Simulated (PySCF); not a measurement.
An unknown is described by computed data only.

Formula: C8H9N.

| Quantity | Value |
| --- | --- |
| NMR, other nuclei | isotropic shieldings of nuclei other than C and H, by class: 198 (1 N) ppm [GIAO PBE0/pcSseg-1] |
| UV, first state | lowest singlet excitation: 5.02 eV (247 nm, f = 0.020) [TDDFT PBE0/def2-SVPD] |
| Rotational structure | rotational constants A, B, C: 2.456, 1.912, 1.091 GHz [GFN2-xTB] |
| Dipole | 1.70 D [PBE0/def2-SVPD] |
| Polarisability | 98.9 au [PBE0/def2-SVPD] |
| 1H NMR | chemical shifts (computed TMS as zero) by class: 7.32 (1 H), 6.69 (1 H), 6.59 (1 H), 3.31 (2 H), 3.19 (2 H), 3.09 (2 H) ppm [GIAO PBE0/pcSseg-1] |
| Triplet | lowest triplet excitation (Tamm–Dancoff): 3.91 eV [TDA PBE0/def2-SVPD] |
| 13C NMR | chemical shifts (computed TMS as zero) by class: 152.3 (1 C), 146.0 (1 C), 134.3 (1 C), 129.6 (1 C), 116.7 (1 C), 116.0 (1 C), 30.0 (1 C), 27.8 (1 C) ppm [GIAO PBE0/pcSseg-1] |

Gas-phase values; electronic properties from PySCF, density fitting. Levels stand in brackets. Isolated species at its GFN2-xTB geometry, gas phase. Each NMR value is the plain mean over a class of atoms that symmetry, rotation or inversion makes alike.

**Question.** Propose a structure and show how it fits.

**Answer.** Numbering: `[NH2:1][c:2]1[cH:3][cH:4][cH:5][c:6]2[c:7]1[CH2:8][CH2:9]2`. Its formula, C8H9N, gives 5 degrees of unsaturation: 2 rings and 3 π bonds in the structure found (Kekulé form). 8 carbons fall into 8 classes; from least to most shielded: substituted aromatic carbon [C6] (152.3 ppm), aromatic carbon bearing nitrogen [C2] (146.0 ppm), aromatic CH carbon [C4] (134.3 ppm), substituted aromatic carbon [C7] (129.6 ppm), aromatic CH carbon [C5] (116.7 ppm), aromatic CH carbon [C3] (116.0 ppm), benzylic-type carbon [C9] (30.0 ppm), benzylic-type carbon [C8] (27.8 ppm). Hydrogen classes from least to most shielded: 1 H on an aromatic CH carbon, C4 (7.32 ppm), 1 H on an aromatic CH carbon, C5 (6.69 ppm), 1 H on an aromatic CH carbon, C3 (6.59 ppm), 2 H on an aniline-type nitrogen, N1 (3.31 ppm), 2 H on a benzylic-type carbon, C9 (3.19 ppm), 2 H on a benzylic-type carbon, C8 (3.09 ppm). The other shieldings belong to: 198 ppm, aniline-type nitrogen [N1]. By its constants the optimised geometry is an asymmetric top. Structure: `Nc1cccc2c1CC2`. Computed isomers that give other values at the same levels: `C=CCc1ccncc1` (13C chemical shifts (computed TMS as zero) by class: 156.3 (2 C), 155.1 (1 C), 148.4 (1 C), 128.6 (2 C), 120.5 (1 C), 47.6 (1 C) ppm); `C/C=C/c1ccncc1` (13C chemical shifts (computed TMS as zero) by class: 156.3 (2 C), 148.6 (1 C), 138.0 (1 C), 137.0 (1 C), 124.5 (2 C), 23.2 (1 C) ppm); `C=C/C=C(\C=C)CC#N` (13C chemical shifts (computed TMS as zero) by class: 141.7 (1 C), 138.8 (1 C), 137.0 (1 C), 136.1 (1 C), 129.4 (1 C), 125.4 (1 C), 122.2 (1 C), 24.8 (1 C) ppm). The assignments are read from this structure; whether some other isomer fits the data as well wasn't checked.

Shape of the structure used: `[NH2:1][c:2]1[cH:3][cH:4][cH:5][c:6]2[c:7]1[CH2:8][CH2:9]2`: H–N1–C2–C3 23°, H–N1–C2–C3 160°.

Wall time of the runs with 18 atoms in the input: TDDFT PBE0/def2-SVPD, 53 s; PBE0/pcSseg-1 NMR shielding (4 runs), 31 s to 2.5 min each. They ran on one thread of various Arm Neoverse and Intel Xeon processors (where recorded). The times give a sense of scale, and aren't a controlled comparison. Some hosts were shared, so the times are rough.
